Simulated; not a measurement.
Reaction (formal hydrolysis of the Si–O bond): `CCO[Si](C)(F)F` + H₂O → `C[Si](O)(F)F` + `CCO`

Program: an electronic-structure code. Geometries: PBE0-D4/def2-TZVP. ΔE: electronic, gas phase. CCSD(T)/CBS adds triple-zeta CCSD(T) − MP2 to the extrapolated MP2 energy (def2 sets, frozen cores). This one scheme is used for every species. DFT in def2-TZVPP. Each species was taken in one conformer, which may not be the lowest.

`CCO[Si](C)(F)F`:

Cartesian coordinates in Å:
```
C -1.063 -1.631 1.357
C -1.306 -0.966 0.023
O -0.111 -0.399 -0.500
Si 0.442 1.098 -0.273
C 1.950 1.380 -1.274
F -0.698 2.148 -0.635
F 0.735 1.357 1.271
H -0.294 -2.401 1.266
H -0.737 -0.905 2.104
H -1.982 -2.103 1.713
H -1.651 -1.696 -0.713
H -2.080 -0.196 0.108
H 2.334 2.390 -1.114
H 2.729 0.668 -0.997
H 1.733 1.256 -2.336
```

H₂O:

Z-matrix (Å, degrees):
```
O
H 1 0.960
H 1 0.960 2 105.1
```

`C[Si](O)(F)F`:

Z-matrix (Å, degrees):
```
C
Si 1 1.831
H 1 1.092 2 110.6
H 1 1.092 2 110.5 3 120.1
H 1 1.092 2 110.5 3 -120.1
O 2 1.621 1 109.9 3 179.9
F 2 1.590 1 111.2 3 -58.1
F 2 1.590 1 111.2 3 58.0
H 6 0.958 2 119.7 1 -180.0
```

`CCO`:

Cartesian coordinates in Å:
```
C 0.630 0.038 0.660
C -0.652 0.098 -0.142
O -0.426 0.168 -1.535
H 0.418 0.035 1.732
H 1.265 0.898 0.434
H 1.195 -0.872 0.432
H -1.213 1.001 0.109
H -1.294 -0.759 0.107
H 0.077 -0.607 -1.797
```

```tsv
level	ΔE (kJ/mol)
ωB97X-V	2.0
PBE	-4.6
CCSD(T)/def2-TZVPP	3.1
CCSD/CBS(def2)	4.3
```

(1) What does CCSD(T)/CBS give? (Estimate.)

Largest T1 diagnostic among the species: 0.011.

## Answers

(1) Computed: +5.2 kJ/mol. The listed levels differ from it by -3.2, -9.8, -2.1, -0.9 kJ/mol.

The D4 term adds +8.9 kJ/mol with B3LYP and +5.3 kJ/mol with PBE0; it sums over pairs of atoms, weighted by their polarisabilities, and B3LYP, whose exchange is more repulsive, gets the larger term. In def2-TZVPP, CCSD(T) changes the Hartree–Fock value by +5.7 kJ/mol (the triples alone add +0.9 kJ/mol) and MP2 changes it by +6.1 kJ/mol.

B3LYP here is the variant with VWN-RPA as its local correlation; programs differ in this.

CCSD(T)/CBS has its own doubt, a few kJ/mol and more with outer-core shells, so smaller differences from it don't rank the levels.

Wall times of runs on species here (3 to 15 atoms): PBE0-D4/def2-TZVPP single point (4 runs), 0.2 to 2.4 s each on 2 to 4 threads, plus one NVIDIA H100 GPU for one of the runs; wB97X-V/def2-TZVPP single point (4 runs), 0.5 to 5.5 s each on 2 to 4 threads, plus one NVIDIA H100 GPU for one of the runs; CCSD(T)/def2-TZVPP single point (4 runs), 0.3 to 73 s each on 2 to 4 threads, plus one NVIDIA H100 GPU for one of the runs; PBE0-D4/def2-TZVP vibrational analysis (3 runs), 0.8 to 72 s each on 2 to 4 threads. They ran on AMD EPYC 7B13 or AMD EPYC 7R13 (where recorded). Some hosts and some GPUs were shared, so the times are rough. The program was a development build.
